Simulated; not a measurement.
C4H9ClFInO, SMILES `CC(C)(C)[O][In]([F])[Cl]`. The species carries charge 0 and has multiplicity 1. In: def2 effective core potential. The geometry is a stationary point of PBE0-D4/def2-TZVP. It is one conformer, not always the lowest.

```xyz
17

C    -0.688   -1.013    0.818
C    -0.334   -0.006   -0.268
C     0.832   -0.508   -1.107
C    -1.544    0.274   -1.149
O    -0.007    1.252    0.321
In    1.485    1.476    1.565
F     1.736    3.275    2.225
Cl    2.991   -0.070    2.369
H    -1.495   -0.625    1.442
H    -1.011   -1.964    0.388
H     0.180   -1.223    1.453
H     1.106    0.239   -1.855
H     0.580   -1.437   -1.624
H     1.705   -0.715   -0.477
H    -2.366    0.662   -0.545
H    -1.877   -0.637   -1.651
H    -1.293    1.019   -1.906
```

**Question.** What is the dipole moment at ωB97M-V/def2-TZVPP? (Estimate.)

**Answer.** The calculation gave: 3.28 D, with components (-1.30, -2.50, -1.68) D in this frame, pointing from negative to positive charge.

**Question.** And with PBE, r2SCAN, B3LYP? (Estimate.)

**Answer.** Computed: PBE 3.38 D, r2SCAN 3.44 D, B3LYP 3.42 D.

**Question.** Give the Mulliken charges with ωB97M-V, PBE, B3LYP in def2-TZVPP. (Best estimate.)

**Answer.** The program gave:
| atom | ωB97M-V | PBE | B3LYP |
| --- | --- | --- | --- |
| C1 | -0.33 | -0.29 | -0.31 |
| C2 | 0.14 | 0.32 | 0.36 |
| C3 | -0.33 | -0.29 | -0.31 |
| C4 | -0.28 | -0.24 | -0.25 |
| O5 | -0.48 | -0.41 | -0.50 |
| In6 | 1.03 | 0.90 | 1.03 |
| F7 | -0.46 | -0.41 | -0.46 |
| Cl8 | -0.31 | -0.31 | -0.33 |
| H9 | 0.13 | 0.09 | 0.10 |
| H10 | 0.11 | 0.08 | 0.08 |
| H11 | 0.11 | 0.08 | 0.08 |
| H12 | 0.13 | 0.09 | 0.10 |
| H13 | 0.11 | 0.08 | 0.08 |
| H14 | 0.11 | 0.08 | 0.08 |
| H15 | 0.12 | 0.09 | 0.09 |
| H16 | 0.10 | 0.07 | 0.07 |
| H17 | 0.12 | 0.09 | 0.09 |

B3LYP here is the variant with VWN-RPA as its local correlation; programs differ in this.

Wall times of runs on this molecule (17 atoms): PBE0-D4/def2-TZVPP single point, 2.6 s; B97M-V/def2-TZVPP single point, 4.1 s; wB97M-V/def2-TZVPP single point, 7 s; PBE0-D4/def2-TZVP relaxation, 55 s. They ran on one NVIDIA H100 GPU, with 2 threads (processor not recorded). Some GPUs were shared with other jobs. The program was a development build.
